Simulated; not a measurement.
C₂HAu, SMILES `C#[C][Au]`, 4 atoms. Charge 0, multiplicity 1. Correlated methods include outer-core shells of Au, which these sets cover unevenly. Au: def2 effective core potential. All runs use 2 threads of a server CPU on a shared host. Correlated methods freeze the cores. Open-shell runs search over several starts.

Question: Give the basis size and wall time and peak host memory of each of these runs. RHF-CCSD(T)/def2-SVP energy; UHF-CCSD(T)/def2-TZVPP energy of the cation; UKS PBE0-D4/def2-TZVPP energy of the cation; RKS PBE0-D4/def2-TZVP relaxation (5 steps); UKS B3LYP-D4/def2-TZVPP energy of the cation; UKS B2PLYP (frozen core)/def2-TZVPP energy of the cation; UHF-MP2/def2-QZVPP energy of the cation; RKS PBE0-D4/def2-TZVP frequencies; RKS ωB97M-V/def2-SVP energy; RHF-MP2/def2-QZVPP energy; RKS r2SCAN-D4/def2-TZVPP energy and forces; RHF-CCSD(T)/def2-TZVPP energy. (An estimate is asked.)

Answer: the program gave: Other jobs shared the machine, so times are rough.

| level | job | functions | wall time | peak host memory (GiB) |
| --- | --- | --- | --- | --- |
| RHF-CCSD(T)/def2-SVP | energy | 65 | 2.4 s | 0.19 |
| RKS r2SCAN-D4/def2-TZVPP | energy and forces | 132 | 3 s | 0.15 |
| RKS ωB97M-V/def2-SVP | energy | 65 | 3.4 s | 0.17 |
| RHF-MP2/def2-QZVPP | energy | 232 | 5.5 s | 0.54 |
| RKS PBE0-D4/def2-TZVP | relaxation (5 steps) | 108 | 9.5 s | 0.18 |
| UKS B3LYP-D4/def2-TZVPP | energy of the cation | 132 | 20 s | 0.34 |
| UKS PBE0-D4/def2-TZVPP | energy of the cation | 132 | 20 s | 0.35 |
| RHF-CCSD(T)/def2-TZVPP | energy | 132 | 25 s | 0.84 |
| RKS PBE0-D4/def2-TZVP | frequencies | 108 | 29 s | 0.17 |
| UKS B2PLYP (frozen core)/def2-TZVPP | energy of the cation | 132 | 100 s | 0.33 |
| UHF-CCSD(T)/def2-TZVPP | energy of the cation | 132 | 2.1 min | 2 |
| UHF-MP2/def2-QZVPP | energy of the cation | 232 | 2.3 min | 0.63 |

B3LYP here is the variant with VWN-RPA as its local correlation; programs differ in this.
